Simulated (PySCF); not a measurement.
# Two-component Hartree-Fock for Cm⁶⁰⁺ (curium, charge +60)

Start: [Kr]. Calculated with PySCF 2.14 in an even-tempered Gaussian basis (18 s from 4.5 bohr⁻², ratio 2.6; 16 p from 5.9 bohr⁻², ratio 2.6; 11 d from 5.9 bohr⁻², ratio 2.6; 5 f from 6.1 bohr⁻², ratio 2.8): generalised Hartree-Fock with the X2C-1e Hamiltonian and a Gaussian nucleus; spin-orbit coupling (SO) screened by Boettger's factors.

```tsv
spinor shell	electrons	ε, screened SO (eV)	weight of nominal j (screened SO)	rms radius, screened SO (bohr)
1s1/2	2	-132524.4	1.000	0.0143
2s1/2	2	-28215.8	1.000	0.0579
2p1/2	2	-27355.4	1.000	0.0483
2p3/2	4	-22608.7	1.000	0.0583
3s1/2	2	-9784.4	1.000	0.146
3p1/2	2	-9403.8	1.000	0.138
3p3/2	4	-8244.9	1.000	0.157
3d3/2	4	-7671.1	1.000	0.135
3d5/2	6	-7439.4	1.000	0.140
4s1/2	2	-4644.7	1.000	0.295
4p1/2	2	-4465.9	1.000	0.289
4p3/2	4	-4078.6	1.000	0.315
```

```
   quantity   screened SO
E (hartree)  -28363.46010
        M_J             0
       ⟨J²⟩         0.000
       ⟨L²⟩         0.264
       ⟨S²⟩         0.264
```

Breit and QED terms are absent; they matter most for the inner s and p1/2 levels.

Densities and radii are taken from the X2C orbitals without a picture-change correction, which distorts them close to the nucleus.

Time and hardware: the PySCF run behind this took 18 s on one thread of Arm Neoverse V1. The host was shared with other jobs. Work shared with other runs, such as the integrals, isn't counted.
